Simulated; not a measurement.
Correlation energies from several functionals, in hartree. Species: Fr4+ [Hg] 6p3; Ni27+ 1s1; Cm3+ [Rn] 5f7. Calculated with a radial shooting solver on a logarithmic mesh with Libxc functionals: non-relativistic Kohn-Sham, exchange-only LDA, spin-polarised, spherical densities, point nucleus. Every spin shell is full or empty, so the densities are truly spherical. Functionals are evaluated on that one density, not self-consistently.

| functional | Fr4+ | Ni27+ | Cm3+ |
|---|---|---|---|
| PW92 | -8.8820 | -0.064512 | -10.020 |
| PZ | -8.8891 | -0.065296 | -10.024 |
| Chachiyo | -8.7883 | -0.064233 | -9.9105 |
| PBE | -5.2219 | -0.0060520 | -5.9722 |
| PBEsol | -5.8424 | -0.0086568 | -6.6614 |
| LYP | -4.5710 | 0 | -5.1388 |
| P86 | -5.8694 | -0.037383 | -6.6921 |
| PW91 | -5.6080 | -0.010812 | -6.3990 |
| OP (B88) | -4.4843 | 0 | -5.0624 |
| TPSS | -5.2173 | 0 | -5.9692 |
| r2SCAN | -5.2708 | 0 | -6.0360 |
| B95 | -6.5344 | 0 | -7.4810 |

Timing: 3 timed runs behind this needed 0.05 to 0.33 s of wall time each, on one thread of Intel Xeon Platinum 8375C. The hosts were shared, so the times are rough.
